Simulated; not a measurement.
Input (PBE0/def2-TZVP):

Input:
```yaml
crystal:
  periodic: [false, false, false]
  atoms:
    - {symbol: C, position_ang: [0.03434502, -0.57922268, -0.11175593]}
    - {symbol: N, position_ang: [-1.15449918, -1.10532927, 0.07153505]}
    - {symbol: S, position_ang: [0.69612047, 0.86592196, -0.00741171]}
    - {symbol: H, position_ang: [-1.30630618, -2.09085571, -0.06953560]}
    - {symbol: H, position_ang: [-1.95619727, -0.55125461, 0.35791320]}
basis:
  gaussian:
    orbitals: def2-TZVP
hamiltonian:
  xc: {name: PBE0}
magnetization: {spin_polarized: true, initial_magnetization: 1}
relax: {f_tol: 0.003, max_steps: 100}
```

Output:

```
WARN dft: RAYON_NUM_THREADS=1 ignored (pool sized by the plan → 1); use --threads N
Functional definition: PBE0
integrals: 0.03 GiB planned
694 factors; their error is unknown
mean field: 0.39 GiB planned
mean field evaluation 1: about -13382.0525 eV, gradient 3.8e1 eV
mean field evaluation 2: about -13371.1797 eV, gradient 5.8e1 eV
mean field evaluation 4: about -13387.8555 eV, gradient 4.3e0 eV
mean field evaluation 8: about -13387.9443 eV, gradient 1.1e-1 eV
mean field evaluation 16: about -13387.9756 eV, gradient 2.7e-4 eV
mean field -13387.97556636 eV, -491.9990273681 hartree, gradient 6.1e-5 eV, S^2 0.756767; 0 other end points of the search recorded, 0 dependent functions left out
the calculation of the forces begins
reference -13387.97558849 eV, -491.9990281813 hartree; 16, 15 occupied and 95, 96 virtual orbitals, 694 factors
relax step   1: F+E_penalty+E_count = -13387.97556636 eV  Δ(F+E_penalty+E_count) = +0.000e0 eV  max|allowed force component| = 2.256e-1 eV/Å  Δτ_max = 0.0000 Å  (35 SCF iters, accepted)
these checks for a lower state are left out or cut short: starts, cluster_reference, orbital_swaps, neighbouring_geometries, increment
integrals: 0.03 GiB planned
694 factors; their error is unknown
mean field: 0.39 GiB planned
mean field -13387.97661777 eV, -491.9990660065 hartree, gradient 1.5e-5 eV, S^2 0.756739; 0 other end points of the search recorded, 0 dependent functions left out
the calculation of the forces begins
reference -13387.97663991 eV, -491.9990668202 hartree; 16, 15 occupied and 95, 96 virtual orbitals, 694 factors
relax step   2: F+E_penalty+E_count = -13387.97661777 eV  Δ(F+E_penalty+E_count) = -1.051e-3 eV  max|allowed force component| = 1.149e-1 eV/Å  Δτ_max = 0.0036 Å  (40 SCF iters, accepted)
these checks for a lower state are left out or cut short: starts, cluster_reference, orbital_swaps, neighbouring_geometries, increment
integrals: 0.03 GiB planned
694 factors; their error is unknown
mean field: 0.39 GiB planned
mean field evaluation 32: about -13387.9769 eV, gradient 5.4e-5 eV
mean field -13387.97690028 eV, -491.9990763887 hartree, gradient 1.5e-5 eV, S^2 0.756715; 0 other end points of the search recorded, 0 dependent functions left out
the calculation of the forces begins
reference -13387.97692244 eV, -491.9990772029 hartree; 16, 15 occupied and 95, 96 virtual orbitals, 694 factors
relax step   3: F+E_penalty+E_count = -13387.97690028 eV  Δ(F+E_penalty+E_count) = -2.825e-4 eV  max|allowed force component| = 2.833e-2 eV/Å  Δτ_max = 0.0023 Å  (39 SCF iters, accepted)
these checks for a lower state are left out or cut short: starts, cluster_reference, orbital_swaps, neighbouring_geometries, increment
integrals: 0.03 GiB planned
694 factors; their error is unknown
mean field: 0.39 GiB planned
mean field -13387.97694119 eV, -491.9990778920 hartree, gradient 1.5e-5 eV, S^2 0.756711; 0 other end points of the search recorded, 0 dependent functions left out
the calculation of the forces begins
reference -13387.97696335 eV, -491.9990787065 hartree; 16, 15 occupied and 95, 96 virtual orbitals, 694 factors
relax step   4: F+E_penalty+E_count = -13387.97694119 eV  Δ(F+E_penalty+E_count) = -4.091e-5 eV  max|allowed force component| = 2.545e-2 eV/Å  Δτ_max = 0.0044 Å  (39 SCF iters, accepted)
these checks for a lower state are left out or cut short: starts, cluster_reference, orbital_swaps, neighbouring_geometries, increment
integrals: 0.03 GiB planned
694 factors; their error is unknown
mean field: 0.39 GiB planned
mean field -13387.97695508 eV, -491.9990784026 hartree, gradient 1.9e-5 eV, S^2 0.756711; 0 other end points of the search recorded, 0 dependent functions left out
the calculation of the forces begins
reference -13387.97697724 eV, -491.9990792170 hartree; 16, 15 occupied and 95, 96 virtual orbitals, 694 factors
relax step   5: F+E_penalty+E_count = -13387.97695508 eV  Δ(F+E_penalty+E_count) = -1.389e-5 eV  max|allowed force component| = 2.117e-3 eV/Å  Δτ_max = 0.0015 Å  (29 SCF iters, accepted)
integrals: 0.03 GiB planned
694 factors; their error is unknown
mean field: 0.39 GiB planned
mean field evaluation 64: about -13387.9769 eV, gradient 2.1e-2 eV
mean field -13387.97695508 eV, -491.9990784026 hartree, gradient 1.9e-5 eV, S^2 0.756711; 1 other end points of the search recorded, 0 dependent functions left out
the calculation of the forces begins
reference -13387.97697724 eV, -491.9990792170 hartree; 16, 15 occupied and 95, 96 virtual orbitals, 694 factors
Total energy: -13387.97697724 eV, -491.9990792170 hartree
Atom 0 at     0.029069    -0.575773    -0.109906 Å, force     0.000193    -0.001256    -0.000270 eV/Å
Atom 1 at    -1.154561    -1.104204     0.071751 Å, force     0.000116     0.002117     0.000352 eV/Å
Atom 2 at     0.696507     0.860423    -0.008487 Å, force    -0.000462    -0.000144     0.000082 eV/Å
Atom 3 at    -1.302033    -2.089392    -0.070271 Å, force     0.000895    -0.001409    -0.000461 eV/Å
Atom 4 at    -1.955519    -0.551795     0.357658 Å, force    -0.000742     0.000691     0.000297 eV/Å
Dipole moment:    -0.656417    -0.421854     0.077676 e Å
```
